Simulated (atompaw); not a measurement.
**Logarithmic derivatives: thorium (Th), PAW (atompaw)**

atompaw 4.2.0.5 input, output lines left out:

```
Th 90
GGA-PBE scalarrelativistic loggrid 2001 logderivrange -10 5 376
7 7 6 5 0 0
7 0 0
7 1 0
6 2 1
5 3 0
0 0 0
c
c
c
c
c
v
v
c
c
c
c
v
v
c
c
v
v
c
v
3
3.00 2.30 2.65 2.85
n
n
n
y
-0.85
n
custom polynom vanderbiltortho besselshape
4 0.5 ultrasoft
2.65
2.95
2.50
3.00
1.40
1.45
3.00
1.55
```

The phase is arctan(r·u′/u) with u = r·R(r), unwrapped; energies in Ry, scanned from -10 to 5 Ry. A pole is an energy at which the radial function vanishes at the test radius. The pseudo phase is shifted by a multiple of π to meet the all-electron one at the reference energy, and phase errors are pseudo minus all-electron; the curves can meet again beyond the range given. Levels narrower than the energy grid can be missing from the lists of poles. n/a: not evaluated, since a narrow level or a reset projector energy made the automatic matching unsafe.

```json
{"channel": "s", "radius (bohr)": "3.02", "reference energy (Ry)": "-1.61", "poles, all-electron": "-4.94, 1.04", "poles, pseudo": "-4.94, 0.41, 2.46", "unbroken range about the reference energy with phases within 0.05 rad": "below 0.2", "phase error 1 Ry above the reference energy (rad)": "-0.017"}
{"channel": "p", "radius (bohr)": "3.02", "reference energy (Ry)": "-1.19", "poles, all-electron": "-3.07, 2.81", "poles, pseudo": "-3.07, 1.86", "unbroken range about the reference energy with phases within 0.05 rad": "below -0.2", "phase error 1 Ry above the reference energy (rad)": "-0.051"}
{"channel": "d", "radius (bohr)": "3.02", "reference energy (Ry)": "-1.68", "poles, all-electron": "-0.76", "poles, pseudo": "-0.72", "unbroken range about the reference energy with phases within 0.05 rad": "n/a", "phase error 1 Ry above the reference energy (rad)": "n/a"}
{"channel": "f", "radius (bohr)": "3.02", "reference energy (Ry)": "-1.90", "poles, all-electron": "-1.78, 2.35", "poles, pseudo": "-1.78, 3.01", "unbroken range about the reference energy with phases within 0.05 rad": "below 0.0", "phase error 1 Ry above the reference energy (rad)": "+0.000"}
```

Phases in the d channel:

```tsv
E (Ry)	all-electron	pseudo
-10.00	1.454	1.455
-9.52	1.451	1.451
-9.04	1.447	1.447
-8.56	1.442	1.442
-8.08	-1.703	-1.703
-7.60	-1.709	-1.709
-7.12	-1.716	-1.716
-6.64	-1.723	-1.723
-6.16	-1.732	-1.732
-5.68	-1.743	-1.742
-5.20	-1.756	-1.755
-4.72	-1.772	-1.771
-4.24	-1.794	-1.792
-3.76	-1.825	-1.823
-3.28	-1.875	-1.872
-2.80	-1.970	-1.966
-2.32	-2.239	-2.233
-1.84	-3.596	-3.594
-1.36	-4.489	-4.486
-0.88	-4.685	-4.679
-0.40	-4.779	-4.767
0.08	-4.851	-4.829
0.56	-4.931	-4.889
1.04	-5.055	-4.961
1.52	-5.339	-5.071
2.00	-6.302	-5.287
2.48	-7.283	-5.861
2.96	-7.569	-6.884
3.44	-7.685	-7.374
3.92	-7.749	-7.562
4.40	-7.791	-7.656
4.88	-7.823	-7.713
```

Time and hardware: the atompaw run behind this needed 26 s of wall time on one thread (processor not recorded).
